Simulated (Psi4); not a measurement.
CH5AlO2S, singlet, at a GFN2-xTB geometry (such geometries of metal compounds can be far from the true shape).

Here is a job for Psi4.
```
memory 2 GB

molecule mol {
0 1
  Al   -0.385428    0.167512    0.134066
  O    -1.759133    0.831707    0.748582
  H    -2.651747    1.122101    0.863284
  O    -0.175726   -0.604887   -1.301654
  C     0.054164   -1.259545   -2.513649
  H    -0.279126   -2.297510   -2.443135
  H    -0.497412   -0.763039   -3.315782
  H     1.120469   -1.243255   -2.750585
  S     1.362462    0.358315    1.440451
  H     0.672873    1.013723    2.362618
}

set basis sto-3g
set reference rks

energy('r2scan')
print_variables()
```

What number of basis functions does R2SCAN/STO-3G in Psi4 give?

38

Give the total energy at the level R2SCAN/STO-3G.

-822.2055 Eh

What is the computed nuclear repulsion energy (R2SCAN/STO-3G)?

272.5442 Eh

What dipole moment does R2SCAN/STO-3G give?

2.51 D
